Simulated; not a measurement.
The numbers below are computed, except where a source is named.
All-electron atom: Rf in [Rn] 5f14 6d2 7s2 (the NIST ground configuration). Level of theory: Dirac Kohn-Sham, PBE, spin-unpolarised, spherical densities, point nucleus; open shells fill j = l - 1/2 first (a radial shooting solver on a logarithmic mesh with Libxc functionals).

Radial electron density D(r) = 4 pi r^2 rho(r):

| r (bohr) | D(r) (e/bohr) |
|---|---|
| 0.0007958 | 37.16 |
| 0.001105 | 53.32 |
| 0.001533 | 74.60 |
| 0.002129 | 100.8 |
| 0.002955 | 129.8 |
| 0.004102 | 156.6 |
| 0.00574 | 173.8 |
| 0.007969 | 173.7 |
| 0.01106 | 159.5 |
| 0.01536 | 150.1 |
| 0.02132 | 167.8 |
| 0.02959 | 201.0 |
| 0.04108 | 200.6 |
| 0.05749 | 171.1 |
| 0.0798 | 190.1 |
| 0.1108 | 201.4 |
| 0.1538 | 145.0 |
| 0.2135 | 152.4 |
| 0.2963 | 131.4 |
| 0.4114 | 65.27 |
| 0.5757 | 58.68 |
| 0.7991 | 41.47 |
| 1.109 | 22.08 |
| 1.54 | 9.893 |
| 2.138 | 3.564 |
| 2.968 | 1.553 |
| 4.12 | 0.6462 |
| 5.765 | 0.1430 |
| 8.003 | 0.01526 |
| 11.11 | 0.0006887 |

D(r) has 5 maxima, at r = 0.00674, 0.0347, 0.0990, 0.239, 0.540 bohr, and minima at 0.0150, 0.0613, 0.173, 0.491 bohr, inside which lie 2.15, 10.70, 30.41, 64.08 electrons.

The calculation behind this took 0.3 s of wall time on one thread (processor not recorded).
